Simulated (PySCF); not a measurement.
Calculated molecular-ion clusters (M+•, centroid m/z and relative intensity) of several compounds:

1. 137.9968 (100.0), 138.9991 (6.0), 139.9927 (9.2), 140.9954 (0.5)
2. 102.0311 (100.0), 103.0346 (4.5), 104.0357 (0.7)
3. 151.0268 (100.0), 152.0278 (17.1), 153.0245 (7.9), 154.0255 (0.8)
4. 148.9453 (24.8), 149.9417 (100.0), 150.9425 (16.9), 151.9387 (63.9), 152.9400 (3.2), 153.9358 (10.2)

Lines and terms under 0.3 % are left out. Candidates, as SMILES:
A. `FC(F)(F)B(Cl)Cl`
B. `FCC1SCCS1`
C. `O=C1OCCCO1`
D. `C#CC[Si@@H]1C[C@@H](C#N)[SiH2]1`

Match clusters and compounds, and give each formula.

1 = B, C4H7FS2, monoisotopic mass of the neutral 137.9973 u; relative to that species, one 13C gives 4.3 % at +1, one 33S gives 1.6 % at +1 and one 34S gives 9.0 % at +2.
2 = C, C4H6O3, monoisotopic mass of the neutral 102.0317 u; relative to that species, one 13C gives 4.3 % at +1 and one 18O gives 0.6 % at +2.
3 = D, C6H9NSi2, monoisotopic mass of the neutral 151.0274 u; relative to that species, one 29Si gives 10.2 % at +1, one 13C gives 6.5 % at +1, one 15N gives 0.4 % at +1 and one 30Si gives 6.7 % at +2.
4 = A, CBCl2F3, monoisotopic mass of the neutral 149.9422 u; relative to that species, one 10B gives 24.8 % at -1, one 13C gives 1.1 % at +1 and one 37Cl gives 63.9 % at +2.

Weight all lines of cluster 1 by their intensities. What mean results?

138.229 u over all lines, faint ones too (the ion lacks one electron, 0.0005 u); standard atomic weights give 138.218 g/mol for C4H7FS2.

Give the exact less the nominal mass of each, in mDa.

CBCl2F3 -57.8, C4H7FS2 -2.7, C4H6O3 +31.7, C6H9NSi2 +27.4 (neutral, monoisotopic).

Abundances used (%; other tables differ somewhat): 12C 98.93, 13C 1.07; 32S 94.93, 33S 0.76, 34S 4.29, 36S 0.02; 1H 99.9885, 2H 0.0115; 16O 99.757, 17O 0.038, 18O 0.205; 28Si 92.2297, 29Si 4.6832, 30Si 3.0872; 14N 99.632, 15N 0.368; 10B 19.9, 11B 80.1; 35Cl 75.78, 37Cl 24.22.

Isomers would give the same cluster, so the cluster fixes the formula at best.

Timing: 4 timed runs behind this (inputs of 7 to 18 atoms) took 16 s to 2.3 min of wall time each, on one thread of Intel Xeon at 2.5 GHz (where recorded). Some hosts were shared, so the times are rough.
